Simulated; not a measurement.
Task: All-electron atom: the bohrium ion Bh5+ in [Rn] 5f14 6d2. Calculated with a radial shooting solver on a logarithmic mesh with Libxc functionals: Dirac Kohn-Sham, PBE, spin-unpolarised, spherical densities, point nucleus; open shells are shared between the two j in proportion to 2j + 1. Some entries of the table are withheld. Estimate them.

| orbital | occ. | eigenvalue (eV) | <1/r> (bohr^-1) | <r^2> (bohr^2) |
|---|---|---|---|---|
| 1s1/2 | 2 | -170222.9 | 169.7 | 0.0001634 |
| 2s1/2 | 2 | (1) | 44.62 | 0.002345 |
| 2p1/2 | 2 | -32773.77 | 44.30 | 0.001551 |
| 2p3/2 | 4 | -24353.20 | 27.21 | 0.002705 |
| 3s1/2 | 2 | -8988.034 | 15.74 | 0.01541 |
| 3p1/2 | 2 | (2) | 15.57 | 0.01362 |
| 3p3/2 | 4 | (3) | 11.02 | 0.01962 |
| 3d3/2 | 4 | -5772.925 | 10.92 | 0.01444 |
| 3d5/2 | 6 | -5410.773 | 10.19 | 0.01597 |
| 4s1/2 | 2 | -2533.745 | 6.704 | 0.06965 |
| 4p1/2 | 2 | -2305.389 | (4) | 0.06829 |
| 4p3/2 | 4 | -1741.881 | (5) | 0.09296 |
| 4d3/2 | 4 | -1402.069 | 4.845 | 0.08907 |
| 4d5/2 | 6 | -1307.240 | 4.584 | 0.09625 |
| 4f5/2 | 6 | -860.0420 | 4.362 | 0.08408 |
| 4f7/2 | 8 | -832.7089 | 4.264 | 0.08729 |
| 5s1/2 | 2 | -663.2886 | 3.070 | (6) |
| 5p1/2 | 2 | -565.8492 | 2.946 | 0.2899 |
| 5p3/2 | 4 | -411.0012 | 2.345 | 0.3936 |
| 5d3/2 | 4 | -273.5505 | 2.134 | (7) |
| 5d5/2 | 6 | -251.2260 | 2.026 | (8) |
| 6s1/2 | 2 | -153.0699 | 1.321 | 1.220 |
| 6p1/2 | 2 | -120.9196 | 1.202 | 1.435 |
| 5f5/2 | 6 | -93.6601 | 1.602 | 0.7814 |
| 6p3/2 | 4 | -91.9515 | 0.9579 | 2.056 |
| 5f7/2 | 8 | -89.5421 | 1.560 | 0.8222 |
| 6d3/2 | 0.8 | -55.7610 | 0.7435 | 3.295 |
| 6d5/2 | 1.2 | -53.1372 | 0.7073 | 3.595 |

Result: 
(1) 2s1/2 eigenvalue (eV): -33875.04
(2) 3p1/2 eigenvalue (eV): -8497.431
(3) 3p3/2 eigenvalue (eV): -6481.784
(4) 4p1/2 <1/r> (bohr^-1): 6.564
(5) 4p3/2 <1/r> (bohr^-1): 5.014
(6) 5s1/2 <r^2> (bohr^2): 0.2754
(7) 5d3/2 <r^2> (bohr^2): 0.4568
(8) 5d5/2 <r^2> (bohr^2): 0.4959

Timing: the run behind this took 0.25 s of wall time on one thread (processor not recorded).
